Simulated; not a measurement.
`BB[SiH2]O` → `BBO` + `[SiH2]` at 700 K and 1 bar (silylene formation by 1,1-elimination).

Calculated with an electronic-structure code (gas phase, PBE0-D4/def2-TZVP geometries, no zero-point term in ΔE). CCSD(T)/CBS is the MP2 limit (def2-TZVPP, def2-QZVPP) plus CCSD(T) − MP2 in def2-TZVPP, frozen cores. This one scheme is used for every species. Each species was taken in one conformer, which may not be the lowest. Close contacts that the SMILES don't draw, and that count in the energies: H···B 1.34 Å in `BB[SiH2]O`.

| species | CCSD(T)/CBS energy (Eh) | H − E (kJ/mol) | S (J/(mol·K)) |
| --- | --- | --- | --- |
| `BB[SiH2]O` | -417.43624 | 245.4 | 445.9 |
| `BBO` | -127.16606 | 173.8 | 343.9 |
| `[SiH2]` | -290.19011 | 56.3 | 240.4 |

H − E and S are ideal-gas, rigid-rotor, harmonic terms from PBE0-D4/def2-TZVP, for one conformer and one mirror image of each species. 1 Eh = 2625.50 kJ/mol, R = 8.31446 J/(mol·K).

Task: By hand: ΔE, ΔH, ΔS and ΔG.

Result: ΔE = (-127.16606) + (-290.19011) − (-417.43624) = 0.08007 Eh = 210.2 kJ/mol. Δ(H − E) = 173.8 + 56.3 − 245.4 = -15.3, so ΔH = 194.9 kJ/mol. ΔS = 343.9 + 240.4 − 445.9 = 138.4 J/(mol·K). ΔG = 194.9 − 700 × (138.4)/1000 = 98.0 kJ/mol.

Task: By hand: the equilibrium constant, and the temperature at which ΔG would vanish if ΔH and ΔS stayed fixed.

Result: log₁₀ K = −ΔG/(RT ln 10) = -7.3. ΔG = 0 at ΔH/ΔS = 1408 K.

The number of gas molecules changes by +1, which sets the sign of ΔS. A doubt of 5 kJ/mol in ΔE shifts log₁₀ K by 0.4 here. Other conformers and mirror images would add mixing entropy, several J/(mol·K) or more a flexible species. These are equilibria of isolated gas molecules and say nothing of rates. Largest T1 diagnostic: 0.014 (customary marks: 0.02 for closed shells, 0.045 for open ones).

Wall times of runs on species here (3 to 10 atoms): PBE0-D4/def2-TZVPP single point (3 runs), 0.25 to 2.8 s each; CCSD(T)/def2-QZVPP single point, 2.1 s; PBE0-D4/def2-TZVP relaxation (3 runs), 1.3 to 35 s each; CCSD(T)/def2-TZVPP single point (3 runs), 0.35 to 65 s each; MP2/def2-QZVPP single point (2 runs), 6.5 to 19 s each; PBE0-D4/def2-TZVP vibrational analysis (3 runs), 0.9 s to 1.9 min each. They ran on 2 threads of Arm Neoverse V2 (where recorded). Some hosts were shared, so the times are rough. The program was a development build.
